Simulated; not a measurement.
Neutral boron, 5 electrons, occupied as [He] 2s2 2p1 (the NIST ground configuration).

Calculated with a radial shooting solver on a logarithmic mesh with Libxc functionals: Dirac Kohn-Sham, exchange-only PBE, spin-unpolarised, spherical densities, finite nucleus; open shells are shared between the two j in proportion to 2j + 1; Fermi nuclear charge, rms radius 2.406 fm.

Energy parts (Ry):
total: -48.97246
kinetic: 49.00305
electron-nucleus: -113.64648
Hartree: 23.01504
exchange: -7.34406

Orbitals (lengths in bohr, moments of r in powers of bohr):
orbital      occ.  eigenvalue (Ry)    <r^4>     <r>   <1/r>
1s1/2           2        -13.23481  0.05832  0.3297   4.654
2s1/2           2         -0.64000    44.02   1.965  0.7361
2p1/2    0.333333         -0.21988    152.1   2.392  0.5848
2p3/2    0.666667         -0.21964    152.5   2.394  0.5844

The highest occupied level is 2p3/2 at -2.988 eV. Summed over all electrons, <r^2> = 17.28 bohr^2, which gives a Langevin (diamagnetic) susceptibility term of -13.7 x 10^-6 cm^3/mol. The density falls to 0.001 e/bohr^3 at r = 3.95 bohr. For comparison, the ionisation energy in NIST's Atomic Spectra Database is 8.298 eV (measured). In exact Kohn-Sham theory the highest level is minus the ionisation energy, but local and semilocal functionals leave it too shallow, through self-interaction and a potential that decays too fast; potentials with the right tail come closer.

Beside tabulated values, note that spin-unpolarised runs miss the spin-polarisation part of the exchange energy of open shells.

Time and hardware: the run behind this took 0.07 s of wall time on one thread (processor not recorded).
